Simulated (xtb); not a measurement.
Ag, charge -1, quintet (GFN-xTB shapes and energies of metal compounds can be far from the true ones) (another spin typed on purpose, not shown lowest); GFN1-xTB in xtb 6.7.1.

The xtb input:
```
$ xtb mol.xyz --gfn 1 --chrg -1 --uhf 4 --json

# file mol.xyz
1

Ag     0.00000000     0.00000000     0.00000000
```

What the program printed (banner, timings and long lists left out):

```
   ID    Z sym.   atoms
    1   47 Ag     1

           -------------------------------------------------
          |                Calculation Setup                |
           -------------------------------------------------

           -------------------------------------------------
          |                 G F N 1 - x T B                 |
           -------------------------------------------------

          ...................................................
          :                      SETUP                      :
          :.................................................:
          :  # basis functions                  10          :
          :  # atomic orbitals                   9          :
          :  # shells                            3          :
          :  # electrons                        12          :
          :  # halogen bonds                     0          :
          :  max. iterations                   250          :
          :  Hamiltonian                  GFN1-xTB          :
          :  restarted?                      false          :
          :  GBSA solvation                  false          :
          :  PC potential                    false          :
          :  electronic temp.          300.0000000     K    :
          :  accuracy                    1.0000000          :
          :  -> integral cutoff          0.2500000E+02      :
          :  -> integral neglect         0.1000000E-07      :
          :  -> SCF convergence          0.1000000E-05 Eh   :
          :  -> wf. convergence          0.2000000E-04 e    :
          :  Broyden damping             0.4000000          :
          :  net charge                         -1          :
          :  unpaired electrons                  4          :
          ...................................................

 iter      E             dE          RMSdq      gap      omega  full diag
   1     -3.4692126 -0.346921E+01  0.246E+01    0.00       0.0  T
   2     -3.4692126  0.000000E+00  0.197E+01    0.00       0.0  T
   3     -3.4692126  0.000000E+00  0.152E+01    0.00       0.0  T
   4     -3.4692126  0.000000E+00  0.121E+01    0.00       0.0  T
   5     -3.4692126  0.000000E+00  0.971E+00    0.00       0.0  T
   6     -3.4692126 -0.444089E-15  0.777E+00    0.00       0.0  T
   7     -3.4692126  0.000000E+00  0.621E+00    0.00       0.0  T
   8     -3.4692126  0.000000E+00  0.479E+00    0.00       0.0  T
   9     -3.4692126  0.000000E+00  0.383E+00    0.00       0.0  T
  10     -3.4692126  0.000000E+00  0.306E+00    0.00       0.0  T
  11     -3.4692126  0.000000E+00  0.245E+00    0.00       0.0  T
  12     -3.4692126  0.000000E+00  0.196E+00    0.00       0.0  T
  13     -3.4692126  0.000000E+00  0.157E+00    0.00       0.0  T
  14     -3.4692126  0.000000E+00  0.125E+00    0.00       0.0  T
  15     -3.4692126  0.000000E+00  0.100E+00    0.00       0.0  T
  16     -3.4692126  0.000000E+00  0.803E-01    0.00       0.0  T
  17     -3.4692126  0.000000E+00  0.642E-01    0.00       0.0  T
  18     -3.4692126  0.000000E+00  0.514E-01    0.00       0.0  T
  19     -3.4692126  0.000000E+00  0.411E-01    0.00       0.0  T
  20     -3.4692126  0.000000E+00  0.329E-01    0.00       0.0  T
  21     -3.4692126  0.000000E+00  0.263E-01    0.00       0.0  T
  22     -3.4692126  0.000000E+00  0.210E-01    0.00       0.0  T
  23     -3.4692126  0.000000E+00  0.168E-01    0.00       0.0  T
  24     -3.4692126  0.000000E+00  0.135E-01    0.00       0.0  T
  25     -3.4692126  0.000000E+00  0.108E-01    0.00       0.0  T
  26     -3.4692126  0.000000E+00  0.862E-02    0.00       0.0  T
  27     -3.4692126  0.000000E+00  0.690E-02    0.00       0.0  T
  28     -3.4692126  0.000000E+00  0.552E-02    0.00       0.0  T
  29     -3.4692126  0.000000E+00  0.441E-02    0.00       0.0  T
  30     -3.4692126  0.000000E+00  0.353E-02    0.00       0.0  T
  31     -3.4692126  0.000000E+00  0.282E-02    0.00       0.0  T
[...]
  44     -3.4692126  0.000000E+00  0.155E-03    0.00       0.0  T
  45     -3.4692126  0.000000E+00  0.124E-03    0.00       0.0  T
  46     -3.4692126  0.000000E+00  0.994E-04    0.00       0.0  T
  47     -3.4692126  0.000000E+00  0.795E-04    0.00       0.0  T
  48     -3.4692126  0.000000E+00  0.636E-04    0.00       0.0  T
  49     -3.4692126  0.000000E+00  0.509E-04    0.00       0.0  T
  50     -3.4692126  0.000000E+00  0.407E-04    0.00       0.0  T
  51     -3.4692126  0.000000E+00  0.326E-04    0.00       0.0  T
  52     -3.4692126  0.000000E+00  0.261E-04    0.00       0.0  T
  53     -3.4692126  0.000000E+00  0.208E-04    0.00       0.0  T
  54     -3.4692126  0.000000E+00  0.167E-04    0.00       0.0  T
  55     -3.4692126  0.000000E+00  0.133E-04    0.00       0.0  T

   *** convergence criteria satisfied after 55 iterations ***

         :::::::::::::::::::::::::::::::::::::::::::::::::::::
         ::                     SUMMARY                     ::
         :::::::::::::::::::::::::::::::::::::::::::::::::::::
         :: total energy              -3.469212553039 Eh    ::
         :: gradient norm              0.000000000000 Eh/a0 ::
         :: HOMO-LUMO gap              0.000000000000 eV    ::
         ::.................................................::
         :: SCC energy                -3.469212553039 Eh    ::
         :: -> electrostatic           0.186150568400 Eh    ::
         :: repulsion energy           0.000000000000 Eh    ::
         :: dispersion energy          0.000000000000 Eh    ::
         :: halogen bond corr.         0.000000000000 Eh    ::
         :: add. restraining           0.000000000000 Eh    ::
         :: total charge              -0.999999999836 e     ::
         :::::::::::::::::::::::::::::::::::::::::::::::::::::

           -------------------------------------------------
          |                Property Printout                |
           -------------------------------------------------

    * Orbital Energies and Occupations

         #    Occupation            Energy/Eh            Energy/eV
      -------------------------------------------------------------
         1        1.8000            0.0588549               1.6015
         2        1.8000            0.0588549               1.6015
         3        1.8000            0.0588549               1.6015
         4        1.8000            0.0588549               1.6015
         5        1.8000            0.0588549               1.6015
         6        1.0000            0.2305273               6.2730
         7        0.6667            0.2937055               7.9921
         8        0.6667            0.2937055               7.9921 (HOMO)
         9        0.6667            0.2937055               7.9921 (LUMO)
      -------------------------------------------------------------
                  HL-Gap            0.0000000 Eh            0.0000 eV
             Fermi-level            0.1772680 Eh            4.8237 eV

  Mulliken/CM5 charges         n(s)   n(p)   n(d)
     1Ag   -1.00000 -1.00000   1.000  2.000  9.000

Wiberg/Mayer (AO) data.
largest (>0.10) Wiberg bond orders for each atom

 ---------------------------------------------------------------------------
     #   Z sym  total        # sym  WBO       # sym  WBO       # sym  WBO
 ---------------------------------------------------------------------------
     1  47 Ag   0.000
 ---------------------------------------------------------------------------

 dipole moment from electron density (au)
     X       Y       Z
   0.0000   0.0000   0.0000  total (Debye):    0.000

           -------------------------------------------------
          | TOTAL ENERGY               -3.469212553039 Eh   |
          | GRADIENT NORM               0.000000000000 Eh/α |
          | HOMO-LUMO GAP               0.000000000000 eV   |
           -------------------------------------------------

normal termination of xtb
```
